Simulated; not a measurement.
# Ligand exchange: CH6OSi + C2H7InO → SiH3(OH) + C3H9InO

Species: CH6OSi `CO[SiH3]`, singlet; C2H7InO `CC[O][InH2]`, singlet; SiH3(OH) (silanol), singlet; C3H9InO `CC[O][InH][CH3]`, singlet. The partners trade CH3 for H: O–CH3 and In–H bonds give way to O–H and In–CH3.

Shapes, held fixed at every level: PBE0-D4/def2-TZVP. Flexible molecules stand in one conformer, not always the lowest. Programs: an electronic-structure code. The zero-point and thermal change to 298 K, harmonic and unscaled (PBE0-D4/def2-TZVP), is +4.0 kJ/mol.

```
               level                    kind  ΔH(298 K) (kJ/mol)  less CCSD(T)/def2-TZVPP
         HF/def2-SVP            Hartree–Fock               -49.5                    +34.9
r2SCAN-D4/def2-TZVPP                meta-GGA               -78.8                     +5.6
  wB97M-V/def2-TZVPP  range-separated hybrid               -78.0                     +6.4
  wB97X-V/def2-TZVPP  range-separated hybrid               -73.5                    +10.9
   B2PLYP/def2-TZVPP           double hybrid               -80.4                     +4.0
      MP2/def2-TZVPP     perturbation theory               -95.0                    -10.6
     CCSD/def2-TZVPP   coupled cluster or CI               -82.1                     +2.3
  CCSD(T)/def2-TZVPP   coupled cluster or CI               -84.4                      0.0
```

The highest level, CCSD(T)/def2-TZVPP, gives ΔH(298 K) = -84.4 kJ/mol; the levels span -95.0 to -49.5. The column of differences is taken from that level and isn't an error. No measured value is set beside it here. For atoms past krypton def2 sets carry core potentials with scalar relativity. Outer-core shells of In are correlated, in sets that cover them unevenly.

Cost: 28 timed runs behind this (inputs of 6 to 14 atoms) needed 0.4 s to 5.3 min of wall time each (median 5 s), on 2 threads of AMD EPYC 7R13 (where recorded), plus one NVIDIA H100 GPU for 8 of the runs. Some hosts and some GPUs were shared, so the times are rough. The program was a development build.
